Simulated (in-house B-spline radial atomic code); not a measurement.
Whole-atom quantities along the 83-electron series, configuration [Xe] 4f14 5d10 6s2 6p3. Breit and QED terms are first order and not part of the total energy; the density at the nucleus is averaged over the nuclear charge. Computed with a radial B-spline atomic code at the basis-set limit: Dirac-Hartree-Fock, average of the configuration, finite nuclei.

```csv
ion,Z,E/Z² (Eh),Σ<r²> (bohr²),n(0)/Z³ (bohr⁻³),Lamb diamagnetic shielding (ppm),repulsion over attraction,Breit energy (eV),self-energy (eV),vacuum polarisation (eV),Dirac less non-relativistic energy (Eh)
Bi,83,-3.1305,76.219,4.6676,11689.3,0.1447,687.4,599.38,-123.2,-1470.14
Po+,84,-3.1506,63.04,4.8658,11920.9,0.14364,717.38,629.32,-131.28,-1554.4
At2+,85,-3.1708,54.836,5.1029,12154.9,0.1425,748.37,660.58,-139.94,-1642.84
Rn3+,86,-3.1909,48.892,5.2743,12390.9,0.14132,780.34,693.19,-148.97,-1735.05
Fr4+,87,?,?,?,?,?,?,?,?,?
Ra5+,88,-3.2312,40.489,5.7761,12872.6,0.13884,847.55,762.84,-169.06,-1933.41
Ac6+,89,?,?,?,?,?,?,?,?,?
Th7+,90,?,?,?,?,?,?,?,?,?
Pa8+,91,-3.2919,32.279,6.6892,13620.5,0.13494,956.84,879.5,-204.41,-2267.35
U9+,92,-3.3122,30.213,6.9211,13876.1,0.13361,995.57,921.94,-217.44,-2388.42
```

(1) Fill in the row of Fr4+.

(2) Fill in the row of Ac6+.

(3) Fill in the row of Th7+.

(4) With what power of Z does the column «Σ<r²> (bohr²)» change over this range?

## Answers

(1) E/Z² (Eh): -3.211; Σ<r²> (bohr²): 44.26; n(0)/Z³ (bohr⁻³): 5.5234; Lamb diamagnetic shielding (ppm): 12630.3; repulsion over attraction: 0.14009; Breit energy (eV): 813.41; self-energy (eV): 727.25; vacuum polarisation (eV): -158.72; Dirac less non-relativistic energy (Eh): -1831.99.

(2) E/Z² (Eh): -3.2514; Σ<r²> (bohr²): 37.33; n(0)/Z³ (bohr⁻³): 6.0864; Lamb diamagnetic shielding (ppm): 13118.6; repulsion over attraction: 0.13755; Breit energy (eV): 882.84; self-energy (eV): 800.04; vacuum polarisation (eV): -180.18; Dirac less non-relativistic energy (Eh): -2039.84.

(3) E/Z² (Eh): -3.2716; Σ<r²> (bohr²): 34.628; n(0)/Z³ (bohr⁻³): 6.3192; Lamb diamagnetic shielding (ppm): 13367.1; repulsion over attraction: 0.13626; Breit energy (eV): 919.21; self-energy (eV): 838.87; vacuum polarisation (eV): -191.76; Dirac less non-relativistic energy (Eh): -2150.65.

(4) A fit of the logarithm of its size against log Z from Z = 83 to 92 has slope -8.61. Unscreened non-relativistic hydrogenic orbitals would give -2.

Timing: 20 timed runs behind this took 0.09 to 2 s of wall time each (median 0.81 s), on one thread (processor not recorded).
